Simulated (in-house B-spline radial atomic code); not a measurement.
Whole-atom quantities along the 72-electron series, configuration [Xe] 4f14 5d4. Computed with an all-electron radial atomic-structure program (B-spline basis): non-relativistic Hartree-Fock, average of the configuration, point nuclei.

This level leaves out relativity, spin-orbit splitting included, which matters for heavy ions.

```json
{"ion": "W2+", "Z": "74", "E/Z² (Eh)": "-2.7916", "Σ<r²> (bohr²)": "42.191", "n(0)/Z³ (bohr⁻³)": "0.71569", "Lamb diamagnetic shielding (ppm)": "8725.58", "repulsion over attraction": "0.15952"}
{"ion": "Re3+", "Z": "75", "E/Z² (Eh)": "-2.8058", "Σ<r²> (bohr²)": "37.111", "n(0)/Z³ (bohr⁻³)": "0.71607", "Lamb diamagnetic shielding (ppm)": "8879.71", "repulsion over attraction": "0.15868"}
{"ion": "Os4+", "Z": "76", "E/Z² (Eh)": "-2.8198", "Σ<r²> (bohr²)": "33.374", "n(0)/Z³ (bohr⁻³)": "0.71645", "Lamb diamagnetic shielding (ppm)": "9033.3", "repulsion over attraction": "0.15778"}
{"ion": "Ir5+", "Z": "77", "E/Z² (Eh)": "-2.8336", "Σ<r²> (bohr²)": "30.415", "n(0)/Z³ (bohr⁻³)": "0.71681", "Lamb diamagnetic shielding (ppm)": "9186.5", "repulsion over attraction": "0.15682"}
{"ion": "Pt6+", "Z": "78", "E/Z² (Eh)": "-2.8472", "Σ<r²> (bohr²)": "27.973", "n(0)/Z³ (bohr⁻³)": "0.71718", "Lamb diamagnetic shielding (ppm)": "9339.4", "repulsion over attraction": "0.15583"}
{"ion": "Au7+", "Z": "79", "E/Z² (Eh)": "-2.8606", "Σ<r²> (bohr²)": "25.904", "n(0)/Z³ (bohr⁻³)": "0.71754", "Lamb diamagnetic shielding (ppm)": "9492.05", "repulsion over attraction": "0.1548"}
{"ion": "Hg8+", "Z": "80", "E/Z² (Eh)": "-2.8737", "Σ<r²> (bohr²)": "24.117", "n(0)/Z³ (bohr⁻³)": "0.71789", "Lamb diamagnetic shielding (ppm)": "9644.49", "repulsion over attraction": "0.15376"}
{"ion": "Tl9+", "Z": "81", "E/Z² (Eh)": "-2.8867", "Σ<r²> (bohr²)": "22.552", "n(0)/Z³ (bohr⁻³)": "0.71824", "Lamb diamagnetic shielding (ppm)": "9796.77", "repulsion over attraction": "0.1527"}
{"ion": "Pb10+", "Z": "82", "E/Z² (Eh)": "-2.8994", "Σ<r²> (bohr²)": "21.167", "n(0)/Z³ (bohr⁻³)": "0.71858", "Lamb diamagnetic shielding (ppm)": "9948.89", "repulsion over attraction": "0.15162"}
{"ion": "Bi11+", "Z": "83", "E/Z² (Eh)": "-2.912", "Σ<r²> (bohr²)": "19.929", "n(0)/Z³ (bohr⁻³)": "0.71891", "Lamb diamagnetic shielding (ppm)": "10100.9", "repulsion over attraction": "0.15054"}
{"ion": "Po12+", "Z": "84", "E/Z² (Eh)": "-2.9243", "Σ<r²> (bohr²)": "18.816", "n(0)/Z³ (bohr⁻³)": "0.71924", "Lamb diamagnetic shielding (ppm)": "10252.8", "repulsion over attraction": "0.14945"}
{"ion": "At13+", "Z": "85", "E/Z² (Eh)": "?", "Σ<r²> (bohr²)": "?", "n(0)/Z³ (bohr⁻³)": "?", "Lamb diamagnetic shielding (ppm)": "?", "repulsion over attraction": "?"}
{"ion": "Rn14+", "Z": "86", "E/Z² (Eh)": "-2.9484", "Σ<r²> (bohr²)": "16.892", "n(0)/Z³ (bohr⁻³)": "0.71989", "Lamb diamagnetic shielding (ppm)": "10556.2", "repulsion over attraction": "0.14727"}
{"ion": "Fr15+", "Z": "87", "E/Z² (Eh)": "-2.9601", "Σ<r²> (bohr²)": "16.053", "n(0)/Z³ (bohr⁻³)": "0.7202", "Lamb diamagnetic shielding (ppm)": "10707.8", "repulsion over attraction": "0.14618"}
{"ion": "Ra16+", "Z": "88", "E/Z² (Eh)": "?", "Σ<r²> (bohr²)": "?", "n(0)/Z³ (bohr⁻³)": "?", "Lamb diamagnetic shielding (ppm)": "?", "repulsion over attraction": "?"}
{"ion": "Ac17+", "Z": "89", "E/Z² (Eh)": "-2.983", "Σ<r²> (bohr²)": "14.574", "n(0)/Z³ (bohr⁻³)": "0.72082", "Lamb diamagnetic shielding (ppm)": "11010.9", "repulsion over attraction": "0.14401"}
{"ion": "Th18+", "Z": "90", "E/Z² (Eh)": "-2.9942", "Σ<r²> (bohr²)": "13.919", "n(0)/Z³ (bohr⁻³)": "0.72111", "Lamb diamagnetic shielding (ppm)": "11162.3", "repulsion over attraction": "0.14294"}
{"ion": "Pa19+", "Z": "91", "E/Z² (Eh)": "?", "Σ<r²> (bohr²)": "?", "n(0)/Z³ (bohr⁻³)": "?", "Lamb diamagnetic shielding (ppm)": "?", "repulsion over attraction": "?"}
{"ion": "U20+", "Z": "92", "E/Z² (Eh)": "-3.0161", "Σ<r²> (bohr²)": "12.746", "n(0)/Z³ (bohr⁻³)": "0.7217", "Lamb diamagnetic shielding (ppm)": "11464.9", "repulsion over attraction": "0.1408"}
{"ion": "Np21+", "Z": "93", "E/Z² (Eh)": "-3.0267", "Σ<r²> (bohr²)": "12.22", "n(0)/Z³ (bohr⁻³)": "0.72198", "Lamb diamagnetic shielding (ppm)": "11616.2", "repulsion over attraction": "0.13974"}
{"ion": "Pu22+", "Z": "94", "E/Z² (Eh)": "-3.0372", "Σ<r²> (bohr²)": "11.728", "n(0)/Z³ (bohr⁻³)": "0.72226", "Lamb diamagnetic shielding (ppm)": "11767.4", "repulsion over attraction": "0.13869"}
```

Task: Fill in the row of At13+.

Result: E/Z² (Eh): -2.9364; Σ<r²> (bohr²): 17.809; n(0)/Z³ (bohr⁻³): 0.71957; Lamb diamagnetic shielding (ppm): 10404.5; repulsion over attraction: 0.14836.

Task: Fill in the row of Ra16+.

Result: E/Z² (Eh): -2.9717; Σ<r²> (bohr²): 15.283; n(0)/Z³ (bohr⁻³): 0.72051; Lamb diamagnetic shielding (ppm): 10859.4; repulsion over attraction: 0.1451.

Task: Fill in the row of Pa19+.

Result: E/Z² (Eh): -3.0052; Σ<r²> (bohr²): 13.311; n(0)/Z³ (bohr⁻³): 0.72141; Lamb diamagnetic shielding (ppm): 11313.6; repulsion over attraction: 0.14186.

Task: With what power of Z does the column «Σ<r²> (bohr²)» change over this range?

Result: A fit of the logarithm of its size against log Z from Z = 74 to 94 has slope -5.10. Unscreened non-relativistic hydrogenic orbitals would give -2.

Timing: 21 timed runs behind this took 0.07 to 0.16 s of wall time each (median 0.09 s), on one thread (processor not recorded).
